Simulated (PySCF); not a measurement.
## Electron correlation in At (astatine, neutral)

[Xe] 4f14 5d10 6s2 6p4 6d1, one real determinant (an excited configuration). Computed with PySCF 2.14 in aug-cc-pVTZ-DK3 (9s8p6d3f, 84 functions), with the spin-free X2C one-electron Hamiltonian (Gaussian nucleus). Frozen: [Xe] 4f14 5d10; 7 electrons correlated.

MP2 pair energies summed by pair of shells (mhartree):

```csv
pair,energy,share (%)
6p-6p,-33.11,39.3
6s-6p,-31.88,37.8
6p-6d,-9.90,11.7
6s-6s,-6.02,7.1
6s-6d,-3.40,4.0
```

Total MP2 correlation energy: -84.30 mhartree.

Same-spin part -23.29 and opposite-spin part -61.02 mhartree; SCS-MP2 scales them by 1/3 and 6/5 to -80.98 mhartree.

The reference is one real determinant that mixes LS terms of this configuration.

Spin-orbit coupling is strong in this species, so the high-spin LS determinant is a model state.
